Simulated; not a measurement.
C2H6HgO2⁺, that is Hg(OMe)2 with one electron fewer. Total charge 1; doublet. Geometry PBE-D4/def2-SVP, that of the neutral singlet; atoms count from 1.

```csv
atom,x (Å),y (Å),z (Å)
Hg1,0.043,0.603,-0.399
O2,-1.832,1.166,0.012
C3,-2.822,0.170,0.153
H4,-2.649,-0.527,1.009
H5,-2.977,-0.454,-0.762
H6,-3.783,0.696,0.353
O7,1.934,0.269,-0.955
C8,2.809,-0.347,-0.035
H9,2.515,-1.388,0.246
H10,2.957,0.228,0.911
H11,3.803,-0.415,-0.533
```

In the def2 sets Hg takes a core potential; there is no spin–orbit coupling.

Q: Estimate the Mulliken populations from the PBE0/def2-TZVP orbitals of the program.

A: 
```csv
atom,charge (e),spin (α − β),d electrons
Hg1,0.93,-0.02,9.81
O2,-0.31,0.42,–
C3,-0.23,0.00,–
H4,0.19,0.04,–
H5,0.20,0.05,–
H6,0.20,0.00,–
O7,-0.31,0.42,–
C8,-0.23,0.00,–
H9,0.19,0.04,–
H10,0.20,0.05,–
H11,0.20,0.00,–
```
Mulliken values and Mayer orders depend strongly on the basis.

Q: Where does the spin sit?

A: Summed by element: Hg -0.02, O 0.83, C -0.01, H 0.19, of 1 unpaired in all. Largest on single atoms: O2 0.42, O7 0.42, H10 0.05.

Q: And the Mayer bond orders between bonded heavy atoms (over 0.3)?

A: Hg1–O2 0.73 (2.00 Å); Hg1–O7 0.73 (2.00 Å); O2–C3 0.98 (1.41 Å); O7–C8 0.98 (1.41 Å). Values over 0.3 also appear between atoms too far apart for a bond (O2–O7 0.32 at 3.99 Å); they arise where an orbital or an unpaired electron spreads over both atoms.
